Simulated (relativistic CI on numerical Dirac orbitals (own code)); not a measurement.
Calculated at this level of theory: Dirac-Coulomb-Breit CI, KLI orbitals optimised for each configuration, a model potential for QED, unscaled Slater integrals (own radial code, finite nucleus).

Configurations in the expansion (outside the closed core [Ne]): 3s2.3p6.3d9, 3s2.3p5.3d10, 3s.3p6.3d10, 3s2.3p6.3d8.4s, 3s2.3p6.3d8.4p, 3s2.3p6.3d8.4d, 3s2.3p4.3d10.4s, 3s2.3p5.3d9.4s, 3s2.3p6.3d8.4f, 3s2.3p6.3d7.4s2, 3s2.3p4.3d10.4p, 3s2.3p5.3d9.4p, 3s2.3p4.3d10.4d, 3s2.3p6.3d7.4s.4p, 3s.3p5.3d10.4s, 3s2.3p5.3d9.4d, 3s2.3p6.3d7.4s.4d, 3s2.3p6.3d8.5s, 3s2.3p6.3d7.4p2, 3s2.3p5.3d8.4s2, 3s2.3p5.3d9.4f, 3s2.3p6.3d8.5p, 3s.3p5.3d10.4p, 3s.3p6.3d9.4s, 3s2.3p6.3d7.4p.4d, 3s2.3p6.3d8.5d, 3s2.3p5.3d8.4s.4p, 3s2.3p6.3d8.5f, 3s.3p5.3d10.4d, 3s2.3p6.3d8.5g, 3s2.3p6.3d7.4d2, 3s2.3p5.3d8.4s.4d, 3s.3p6.3d9.4p, 3s2.3p5.3d8.4p2, 3p6.3d10.4s, 3s2.3p4.3d9.4s2. Levels of other configurations are missing.

At this charge energies of transitions that change n are usually good to better than 1 %, and those within a shell (Δn = 0) to a few per cent.

Outline of the computed level scheme of Hs LXXXII. Lowest level of each configuration: 3s2.3p6.3d9 2D_5/2 at 0.00 eV; 3s2.3p5.3d10 2P°_3/2 at 1047.75 eV; 3s.3p6.3d10 2S_1/2 at 3721.96 eV; 3s2.3p6.3d8.4s 4F_9/2 at 3782.80 eV; 3s2.3p6.3d8.4p 4D°_7/2 at 3973.23 eV; 3s2.3p5.3d9.4s 4F°_9/2 at 4782.09 eV.

Some strong electric-dipole decays among the lowest 45 levels: 3s.3p6.3d10 2S_1/2 → 3s2.3p5.3d10 2P°_3/2 (1.7e+14 s⁻¹); 3s2.3p6.3d8.4p 2P°_3/2 → 3s2.3p6.3d9 2D_5/2 (1.6e+14 s⁻¹); 3s2.3p5.3d10 2P°_1/2 → 3s2.3p6.3d9 2D_3/2 (1.5e+14 s⁻¹); 3s2.3p6.3d8.4p 2D°_5/2 → 3s2.3p6.3d9 2D_5/2 (1.5e+14 s⁻¹); 3s2.3p6.3d8.4p 2F°_7/2 → 3s2.3p6.3d9 2D_5/2 (1.2e+14 s⁻¹); 3s2.3p6.3d8.4p 2D°_3/2 → 3s2.3p6.3d9 2D_3/2 (1.1e+14 s⁻¹); 3s2.3p6.3d8.4p 2F°_7/2 → 3s2.3p6.3d9 2D_5/2 (6.7e+13 s⁻¹); 3s2.3p6.3d8.4p 4D°_3/2 → 3s2.3p6.3d9 2D_5/2 (5.9e+13 s⁻¹).

LS names give the leading component of a level, which can be under half, so a name can repeat, a term be missing and a line seem to break the LS rules.

Time and hardware: the calculation behind this took 5.1 s on one thread (processor not recorded).
